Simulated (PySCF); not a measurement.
# ²⁹Si chemical shifts

How the numbers were obtained: coordinates at the GFN2-xTB level, NMR shieldings at PBE0/pcSseg-1/GIAO, in PySCF (no relativistic terms, rapidly exchanging positions averaged, one conformer, no solvent model).

Shieldings were converted by a linear fit to measured shifts: ²⁹Si: δ = 279.94 − 0.822σ (rms 8.9 ppm, 72 shifts, 25.8 ppm with the 6 outliers that the fit left out vs TMS, solution or neat liquid). A few per cent of atoms miss by over 2 rms, more outside the fitted compound classes.

Question: Give the ²⁹Si shifts of `C[Si]([SiH3])([SiH3])CC(F)(F)F`, `CC#C[Si@H]1[SiH2][C@H](C)[SiH2]1`, `C[SiH](C)[Si@@H](F)[C@@H](F)C=O`, `C[SiH2][C@H](OC1CC1)C(C)=O`, `CS[Si@H](C)C(C)(C)C`, `C[C@@H]([SiH3])[Si](N)(N)C[SiH3]`, `C#C[Si@@H]1[SiH2]C[C@@H]1C[SiH3]`.

Answer: 
```tsv
compound	environment	δ (ppm)
[CH3:1][Si:2]([SiH3:3])([SiH3:4])[CH2:5][C:6]([F:7])([F:8])[F:9]	Si2: silicon bonded to 2 C, 2 Si	-46.0
[CH3:1][Si:2]([SiH3:3])([SiH3:4])[CH2:5][C:6]([F:7])([F:8])[F:9]	Si3/4: silicon bonded to Si, 3 H (×2)	-94.0
[CH3:1][C:2]#[C:3][Si@H:4]1[SiH2:5][C@H:6]([CH3:7])[SiH2:8]1	Si5/8: silicon bonded to C, Si, 2 H, in a 4-membered ring (×2)	-42.3
[CH3:1][C:2]#[C:3][Si@H:4]1[SiH2:5][C@H:6]([CH3:7])[SiH2:8]1	Si4: silicon bonded to C, 2 Si, H, in a 4-membered ring	-71.9
[CH3:1][SiH:2]([CH3:3])[Si@@H:4]([F:5])[C@@H:6]([F:7])[CH:8]=[O:9]	Si4: silicon bonded to C, F, Si, H	21.9
[CH3:1][SiH:2]([CH3:3])[Si@@H:4]([F:5])[C@@H:6]([F:7])[CH:8]=[O:9]	Si2: silicon bonded to 2 C, Si, H	-47.5
C[SiH2][C@H](OC1CC1)C(C)=O	silicon bonded to 2 C, 2 H	-34.2
CS[Si@H](C)C(C)(C)C	silicon bonded to 2 C, S, H	5.5
[CH3:1][C@@H:2]([SiH3:3])[Si:4]([NH2:5])([NH2:6])[CH2:7][SiH3:8]	Si4: silicon bonded to 2 C, 2 N	-10.9
[CH3:1][C@@H:2]([SiH3:3])[Si:4]([NH2:5])([NH2:6])[CH2:7][SiH3:8]	Si3: silicon bonded to C, 3 H	-62.5
[CH3:1][C@@H:2]([SiH3:3])[Si:4]([NH2:5])([NH2:6])[CH2:7][SiH3:8]	Si8: silicon bonded to C, 3 H	-70.2
[CH:1]#[C:2][Si@@H:3]1[SiH2:4][CH2:5][C@@H:6]1[CH2:7][SiH3:8]	Si3: silicon bonded to 2 C, Si, H, in a 4-membered ring	-37.5
[CH:1]#[C:2][Si@@H:3]1[SiH2:4][CH2:5][C@@H:6]1[CH2:7][SiH3:8]	Si4: silicon bonded to C, Si, 2 H, in a 4-membered ring	-58.1
[CH:1]#[C:2][Si@@H:3]1[SiH2:4][CH2:5][C@@H:6]1[CH2:7][SiH3:8]	Si8: silicon bonded to C, 3 H	-69.0
```

Timing: 7 timed runs behind this (PBE0/pcSseg-1 NMR shielding; inputs of 19 to 24 atoms) took 62 s to 1.8 min of wall time each (median 82 s), on one thread of Arm Neoverse N1 or Arm Neoverse V1. The hosts were shared, so the times are rough.
